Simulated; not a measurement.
Bonds to the group Y in football cage [(HSn)11(YSn)O14(OH)6]2+, six-coordinate site. Gas-phase values, no solvent. Each species was relaxed from one start; no search for lower structures was made at this level. In the def2 sets, heavy atoms carry core potentials. Strings in code marks are SMILES.

The HOMO from two functionals at the same geometries (PBE-D3(BJ)/def2-SVP), both: PBE-D3(BJ)/def2-SVP and PBE0-D3(BJ)/def2-SVP.

| species | PBE0-D3(BJ)/def2-SVP (eV) |
|---|---|
| Y = ethyl (football cage [(HSn)11(ethylSn)O14(OH)6]2+, six-coordinate site) | -12.77 |
| Y = phenyl (football cage [(HSn)11(phenylSn)O14(OH)6]2+, six-coordinate site) | -11.66 |
| Y = 2,2,2-trifluoroethyl (football cage [(HSn)11(2,2,2-trifluoroethylSn)O14(OH)6]2+, six-coordinate site) | -13.43 |
| Y = cyclopentyl (football cage [(HSn)11(cyclopentylSn)O14(OH)6]2+, six-coordinate site) | -12.51 |
| Y = but-3-enyl (football cage [(HSn)11(but-3-enylSn)O14(OH)6]2+, six-coordinate site) | -11.30 |
| Y = methyl (football cage [(HSn)11(methylSn)O14(OH)6]2+, six-coordinate site) | -13.21 |

### Question
What does PBE-D3(BJ)/def2-SVP give for each?

### Answer

- Y = ethyl (football cage [(HSn)11(ethylSn)O14(OH)6]2+, six-coordinate site): -11.58
- Y = phenyl (football cage [(HSn)11(phenylSn)O14(OH)6]2+, six-coordinate site): -10.70
- Y = 2,2,2-trifluoroethyl (football cage [(HSn)11(2,2,2-trifluoroethylSn)O14(OH)6]2+, six-coordinate site): -12.06
- Y = cyclopentyl (football cage [(HSn)11(cyclopentylSn)O14(OH)6]2+, six-coordinate site): -11.34
- Y = but-3-enyl (football cage [(HSn)11(but-3-enylSn)O14(OH)6]2+, six-coordinate site): -10.23
- Y = methyl (football cage [(HSn)11(methylSn)O14(OH)6]2+, six-coordinate site): -11.93
Over these rows, drawn at random from the members with no instability flagged (it was tested for open shells, ions and some series alone), PBE minus PBE0-D3(BJ): mean +1.17 eV, from +0.96 eV to +1.37 eV.
